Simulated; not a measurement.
CH$_{6}$OSSn, SMILES `SC[O][SnH3]`. Total charge 0; spin multiplicity 1. Sn takes the def2 core potential. The structure was optimised at the PBE0-D4/def2-TZVP level. It is one conformer, not always the lowest.

```xyz
10

S    -0.919   -1.749   -0.204
C    -0.877   -0.120   -1.030
O     0.250    0.630   -0.775
Sn    0.912    0.791    1.095
H     0.128   -2.272   -0.863
H    -0.962   -0.279   -2.108
H    -1.804    0.358   -0.680
H     1.941   -0.515    1.455
H     1.774    2.257    0.987
H    -0.442    0.899    2.124
```

(1) What is the dipole moment at B3LYP/def2-TZVPP? (Best estimate.)

(2) And with PBE, r2SCAN, ωB97M-V? (Estimate.)

(3) Give the Mulliken charges with B3LYP, PBE, ωB97M-V in def2-TZVPP. (An estimate is asked.)

## Answers

(1) The program gave: 0.67 D, with components (0.32, 0.18, 0.56) D in this frame, pointing from negative to positive charge.

(2) Computed: PBE 0.58 D, r2SCAN 0.65 D, ωB97M-V 0.75 D.

(3) Computed: 
| atom | B3LYP | PBE | ωB97M-V |
| --- | --- | --- | --- |
| S1 | -0.20 | -0.21 | -0.18 |
| C2 | 0.02 | 0.00 | -0.06 |
| O3 | -0.53 | -0.46 | -0.52 |
| Sn4 | 0.76 | 0.67 | 0.63 |
| H5 | 0.10 | 0.11 | 0.12 |
| H6 | 0.11 | 0.11 | 0.13 |
| H7 | 0.10 | 0.10 | 0.13 |
| H8 | -0.12 | -0.11 | -0.08 |
| H9 | -0.13 | -0.12 | -0.09 |
| H10 | -0.12 | -0.11 | -0.08 |

B3LYP here is the variant with VWN-RPA as its local correlation; programs differ in this.

Wall times of runs on this molecule (10 atoms): PBE0-D4/def2-TZVPP single point, 2.9 s; wB97M-V/def2-TZVPP single point, 12 s; PBE0-D4/def2-TZVP relaxation, 28 s. They ran on 4 threads of Arm Neoverse V1. The hosts were shared with other jobs. The program was a development build.
